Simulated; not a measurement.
Reactions of CH$_{7}$BSn (`[BH2][SnH2][CH3]`).

Isolated molecules relaxed with PBE0-D4/def2-TZVP; ΔE leaves out vibrations. CBS: MP2 limit from def2 TZ/QZ plus the TZ coupled-cluster correction, frozen cores. This one scheme is used for every species. DFT in def2-TZVPP. def2 core potentials past Kr. For Ga, Se, Sn outer-core shells are correlated without core-valence functions, which leaves a few kJ/mol of doubt a bond. Scalar relativity is left out up to krypton. Each species was taken in one conformer, which may not be the lowest.

```
                                                                                  reaction  MP2/CBS(def2) (kJ/mol)  ωB97X-V (kJ/mol)  r2SCAN-D4 (kJ/mol)  CCSD(T)/CBS(def2) (kJ/mol)
                                     `[BH2][SnH2][CH3]` + SiH₄ → `[BH2][SnH2][SiH3]` + CH₄                     -55               -55                 -65                         -56
                                         `[BH2][SnH2][CH3]` + H–F → `[CH3][SnH2][F]` + BH₃                     -70               -81                 -78                         -69
                           `[BH2][SnH2][CH3]` + `CSC(O)O` → `BSC(O)O` + `[CH3][SnH2][CH3]`                    -151              -140                -154                        -145
                                      `[BH2][SnH2][CH3]` + H₂Se → `[CH3][SnH2][SeH]` + BH₃                    -104               -91                 -91                         -95
                     `[BH2][SnH2][CH3]` + `C=C([SiH3])S` → `BSC(=C)[SiH3]` + `[CH3][SnH3]`                    -124              -122                -130                        -120
`[BH2][SnH2][CH3]` + `[OH][Ga]([Cl])[O][SiH3]` → `B[O][Ga]([Cl])[O][SiH3]` + `[CH3][SnH3]`                    -144              -151                -151                        -144
                     `[BH2][SnH2][CH3]` + `[SiH3][SeH]` → `[BH2][SnH]([CH3])[SiH3]` + H₂Se                      28                29                  25                          25
                                     `[BH2][SnH2][CH3]` + `CC` → `[CH3][SnH2][CH3]` + `BC`                     -54               -47                 -50                         -49
          `[BH2][SnH2][CH3]` + `FB[Si](Cl)(Cl)Cl` → `[BH2][SnH2][BH]F` + `C[Si](Cl)(Cl)Cl`                     -50               -46                 -52                         -47
                                             `[BH2][SnH2][CH3]` + H₂ → `[CH3][SnH3]` + BH₃                     -22               -34                 -26                         -25
```

Largest T1 diagnostic: 0.015, for `[BH2][SnH2][BH]F`.

Wall times of runs on species here (2 to 13 atoms): PBE0-D4/def2-TZVPP single point (25 runs), 0.05 to 6.5 s each on 2 to 4 threads, plus one NVIDIA H100 GPU for one of the runs; wB97X-V/def2-TZVPP single point (25 runs), 0.15 to 13 s each on 2 to 4 threads, plus one NVIDIA H100 GPU for one of the runs; PBE0-D4/def2-TZVP relaxation (25 runs), 0.15 to 46 s each on 2 to 4 threads, plus one NVIDIA H100 GPU for 2 of the runs; PBE0-D4/def2-TZVP vibrational analysis (20 runs), 0.15 s to 2.9 min each on 2 to 4 threads, plus one NVIDIA H100 GPU for one of the runs. They ran on various AMD EPYC, Arm Neoverse and Intel Xeon processors (where recorded). Some hosts and some GPUs were shared with other jobs. The program was a development build.
